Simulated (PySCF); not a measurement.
Two species compared at the same levels of theory.

First species: Ta(NH)(OMe)3, C3H10NO3Ta (singlet state).
Structure used (PBE0-D3(BJ)/def2-SVP), in Å, numbered top down from 1:
```xyz
18
C3H10NO3Ta angstrom
Ta    -0.0016    0.0051   -0.0139
N      0.0528   -0.0195    1.7606
H      0.0752   -0.0405    2.7719
O      1.6353   -0.7083   -0.6774
C      2.8672   -1.2738   -0.3693
H      3.0418   -1.2979    0.7209
H      3.6819   -0.6950   -0.8374
H      2.9219   -2.3075   -0.7519
O     -0.2241    1.8079   -0.5867
C     -0.3449    3.1402   -0.2107
H     -0.3070    3.2579    0.8867
H     -1.3022    3.5552   -0.5706
H      0.4710    3.7387   -0.6515
O     -1.4713   -1.0545   -0.5970
C     -2.5571   -1.8533   -0.2643
H     -2.6740   -1.9460    0.8300
H     -2.4331   -2.8656   -0.6860
H     -3.4882   -1.4263   -0.6757
```

Second species: chloroketene, C2HClO.
SMILES: `C(Cl)=C=O`

Levels: PBE0/def2-SVPD for HOMO energy, LUMO energy, HOMO–LUMO gap and static isotropic polarisability; TDDFT PBE0/def2-SVPD for lowest singlet excitation; TDA PBE0/def2-SVPD for lowest triplet excitation (Tamm–Dancoff). Geometries: PBE0-D3(BJ)/def2-SVP. Each structure is a single optimised conformer of the isolated species (atoms past krypton carry core potentials, spin–orbit coupling is left out). Electronic properties by PySCF.

Q: Which has the higher S1 energy?

A: The first: 5.97 eV against 2.86 eV, a difference of 3.11 eV.

Q: Which of the two has the higher T1 energy, and by how much?

A: The first: 5.24 eV against 2.40 eV, a difference of 2.84 eV.

Q: Which has the higher HOMO–LUMO gap?

A: The first: 7.62 eV against 4.84 eV, a difference of 2.78 eV.

Q: Which of the two has the higher HOMO energy, and by how much?

A: The second: -7.06 eV against -7.47 eV, a difference of 0.41 eV.

Q: Which of the two has the higher LUMO energy, and by how much?

A: The first: 0.15 eV against -2.22 eV, a difference of 2.37 eV.

Q: Which of the two has the higher static isotropic polarisability, and by how much?

A: The first: 103.3 au against 41.0 au, a difference of 62.3 au.

On the first: The principal polarisabilities are 91.1, 109.4 and 109.5 au; their mean is the isotropic value. The polarisability is 15.31 Å³ as a volume (1 au = 0.148185 Å³). Atoms past krypton carry effective core potentials; spin–orbit coupling is left out.

On the second: The principal polarisabilities are 29.1, 34.6 and 59.2 au; their mean is the isotropic value. The polarisability is 6.07 Å³ as a volume (1 au = 0.148185 Å³), or 1.08 au for each of the 38 electrons.

Time and hardware: of two timed runs behind this (TDDFT PBE0/def2-SVPD; inputs of 5 to 18 atoms), the shorter took 11 s of wall time and the longer 3.7 min, on one thread of AMD EPYC (where recorded). Some hosts were shared with other jobs.
